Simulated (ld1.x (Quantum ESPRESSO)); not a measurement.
# PBE TM dataset for W, scalar-relativistic all-electron reference.

ld1.x (Quantum ESPRESSO) 7.5 input, shortened:

```
&input
   title='W', zed=74., rel=1, dft='PBE', iswitch=3,
   config='[Xe] 4f14 5d5 6s1 6p0'
 /
 &inputp
   pseudotype=2, tm=.true., lloc=-1, rcloc=1.05,
   nlcc=.true., new_core_ps=.true.
 /
3
5S  1  0   2.00   0.00  1.30  1.30  0.0
5P  2  1   6.00   0.00  1.80  1.80  0.0
5D  3  2   5.00   0.00  2.60  2.60  0.0
 &test
   configts(1)='5s2 5p6 5d5 6s1 6p0'
 /
```

Occupied shells without a wave of their own: 6s. They enter only through the test configuration that unscreens the potential, and ld1.x also counts them in the model core charge.

All-electron outer shells of the reference configuration (PBE, scalar-relativistic, ld1.x):

| shell | level (eV) | outermost node (bohr) | outermost maximum (bohr) |
| --- | --- | --- | --- |
| 4d | -236.46 | 0.22 | 0.45 |
| 5s | -77.14 | 0.53 | 0.96 |
| 5p | -41.41 | 0.57 | 1.09 |
| 4f | -31.24 | – | 0.43 |
| 6s | -5.15 | 1.29 | 2.71 |
| 5d | -3.32 | 0.63 | 1.52 |
| 6p | -1.14 | 1.55 | 3.94 |

**Question.** Is a potential produced?

**Answer.** No. ld1.x (Quantum ESPRESSO) 7.5 stopped with "run_pseudo: Errors in PS-KS equation": the pseudo-atom solver did not find the valence states with the expected number of nodes, which is the usual sign of a ghost state. Before that it printed "Warning: n=2, l=0 expected 1 nodes, found 2".

Cost: the calculation behind this lasted 0.6 s of wall time on one thread (processor not recorded).
